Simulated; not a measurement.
A nudged elastic band was laid between two geometries of C₂H₂BrCl (6 atoms, charge 0, multiplicity 1).

Theory: RKS B3LYP-D4/def2-SVP.

* movable images: 5
* climbing image: yes
* spring: 5.0 eV/Å²
* optimiser: quadratic models (default)
* start path: through a guess of the saddle point
* force threshold: 0.05 eV/Å
* iteration limit: 60
* end points: relaxed

Initial state:

```xyz
6
Properties=species:S:1:pos:R:3
C 0.541 0.242 0.545
C -0.352 -0.137 -0.368
Cl -1.488 0.958 -1.089
Br -0.479 -1.932 -0.982
H 1.238 -0.478 0.975
H 0.582 1.283 0.872
```

Final state:

```xyz
6
Properties=species:S:1:pos:R:3
C 0.541 0.242 0.545
C -0.353 -0.137 -0.368
Cl -1.488 0.958 -1.089
Br -0.479 -1.932 -0.982
H 0.582 1.283 0.872
H 1.239 -0.478 0.975
```

Which bonds break or form, and what moves?

No bond is made or broken. The dihedral H6–C1–C2–Br4 goes from 180 to 0°. The two ends are copies of one structure, up to a mirror image or an exchange of like atoms.

What energy profile does the band end with?

The forces met the threshold. The highest image is number 3 of 0 to 6, 71.8 kcal/mol above the ends, which have the same energy within 2 meV. Neighbouring images differ by up to 1.4 eV, so the band resolves the path poorly. A vibrational analysis at the climbing image gives one clearly imaginary mode, 2189i cm⁻¹: a first-order saddle point.

```
image  path coordinate (Å)  energy (kcal/mol)  dihedral H6–C1–C2–Br4 (°)
    0                 0.00                0.0                        180
    1                 0.60               10.0                       -146
    2                 1.20               38.7                       -109
    3                 1.81               71.8                        -71
    4                 2.41               38.6                        -54
    5                 3.01               10.0                        -30
    6                 3.61                0.0                          0
```

What is the geometry of the highest image?


```xyz
6
Properties=species:S:1:pos:R:3
C 0.572 0.443 0.541
C -0.309 0.008 -0.366
Cl -1.176 0.881 -1.530
Br -0.937 -2.032 -0.653
H 1.629 0.190 0.366
H 0.262 0.446 1.595
```

Run time: 3.8 min on 1 thread of Intel(R) Xeon(R) Processor @ 2.70GHz, on a shared host, peak memory 0.2 GiB.
